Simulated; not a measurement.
All-electron atom: the phosphorus ion P10+ in [He] 2s2 2p1 (the NIST ground configuration).

Method: scalar-relativistic Kohn-Sham, PBE, spin-polarised, spherical densities, finite nucleus; open shells are filled with parallel spins first; Fermi nuclear charge, rms radius 3.1889 fm; computed with a radial shooting solver on a logarithmic mesh with Libxc functionals.

Energy parts (eV):
total: -7534.767
kinetic: 7571.135
electron-nucleus: -15966.165
Hartree: 1224.442
exchange-correlation: -364.179

Orbitals (lengths in bohr, moments of r in powers of bohr; <r^-3> diverges for s and p1/2; r(max) is where P^2 peaks):
orbital  occ.  eigenvalue (eV)  <r^-3>   r(max)      <r^4>    <r^2>
1s up       1        -2497.389       -  0.06756  0.0005224  0.01427
1s down     1        -2494.213       -  0.06751  0.0005194  0.01423
2s up       1        -487.2980       -   0.3852    0.09689   0.2400
2s down     1        -480.7920       -   0.3866    0.09935   0.2428
2p up       1        -452.4472   92.37   0.3120    0.07015   0.1906
2p down     0        -445.0161   91.51   0.3137    0.07251   0.1935

The highest occupied level is 2p up at -452.45 eV. The density falls to 0.001 e/bohr^3 at r = 1.27 bohr. Summed over all electrons, <r^2> = 0.7019 bohr^2, which gives a Langevin (diamagnetic) susceptibility term of -0.556 x 10^-6 cm^3/mol. The electron density at the nucleus is 2451 e/bohr^3 (large components only). The spin density at the nucleus is -0.252 e/bohr^3 (1s -2.016, 2s 1.764). Spin moment in Bohr magnetons: 1. For comparison, the ionisation energy in NIST's Atomic Spectra Database is 479.44 eV (semi-empirical). In exact Kohn-Sham theory the highest level is minus the ionisation energy, but local and semilocal functionals leave it too shallow, through self-interaction and a potential that decays too fast; potentials with the right tail come closer.

Run time: the run behind this took 0.1 s on one thread (processor not recorded).
